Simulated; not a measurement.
Task: The mean radii <r> (bohr) of the occupied orbitals of an atom or ion are listed with their occupations. All-electron calculation, Dirac Kohn-Sham, LB94 model potential, spin-unpolarised, spherical densities, finite nucleus; Fermi nuclear charge, rms radius of each element as measured or else 0.836 A^(1/3) + 0.57 fm. Program: a radial shooting solver on a logarithmic mesh with Libxc functionals.

| orbital | occ. | <r> |
|---|---|---|
| 1s1/2 | 2 | 0.01502 |
| 2s1/2 | 2 | 0.06222 |
| 2p1/2 | 2 | 0.05072 |
| 2p3/2 | 4 | 0.06006 |
| 3s1/2 | 2 | 0.1581 |
| 3p1/2 | 2 | 0.1484 |
| 3p3/2 | 4 | 0.1639 |
| 3d3/2 | 4 | 0.1409 |
| 3d5/2 | 4 | 0.1456 |

Name the element and its charge. Open shells, if any, fill j = l - 1/2 first.

Result: Z = 86, radon, charge +60: Rn60+ in [Ar] 3d8. The 1s radius gives Z: for a bare nucleus <r> = (2 gamma + 1)/(2Z) with gamma = sqrt(1 - (Z/c)^2), 0.01487 bohr for Z = 86, and screening makes it slightly larger (0.01502 here). The occupations add up to 26, and the charge is Z minus that.

Cost: the calculation behind this took 0.12 s on one thread (processor not recorded).
